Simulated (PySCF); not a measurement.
Stepwise substitution at one centre (Ga OCH3-H). Gas-phase values, no solvent. One relaxed conformer stands for each flexible species; it need not be the lowest. Strings in code marks are SMILES.

The S1–T1 gap (TDA) from two functionals at the same geometries (B3LYP-D3(BJ)/def2-SVP), both in PySCF: PBE-D3(BJ)/def2-TZVP and ωB97X-D3(BJ)/def2-TZVP. Excitations are Tamm–Dancoff values on a coarser integration grid. The basis has no diffuse functions, so Rydberg states are missing or too high.

| species | PBE-D3(BJ)/def2-TZVP (eV) |
|---|---|
| 0 of 3 OCH3 replaced by H (`C[O][Ga]([O]C)[O]C`) | 0.26 |
| 1 of 3 OCH3 replaced by H (`C[O][GaH][O]C` (C–O–Ga–O torsion 0°, O–Ga–O–C torsion -180°)) | 0.65 |
| 2 of 3 OCH3 replaced by H (`[O]([GaH2])C`) | 0.52 |

Q: What does ωB97X-D3(BJ)/def2-TZVP give for each?

A: 
- 0 of 3 OCH3 replaced by H (`C[O][Ga]([O]C)[O]C`): 0.35
- 1 of 3 OCH3 replaced by H (`C[O][GaH][O]C` (C–O–Ga–O torsion 0°, O–Ga–O–C torsion -180°)): 0.62
- 2 of 3 OCH3 replaced by H (`[O]([GaH2])C`): 0.28
Over these rows, drawn at random from the members with no instability flagged (it was tested for open shells, ions and some series alone), PBE minus ωB97X-D3(BJ): mean +0.06 eV, from -0.09 eV to +0.23 eV.
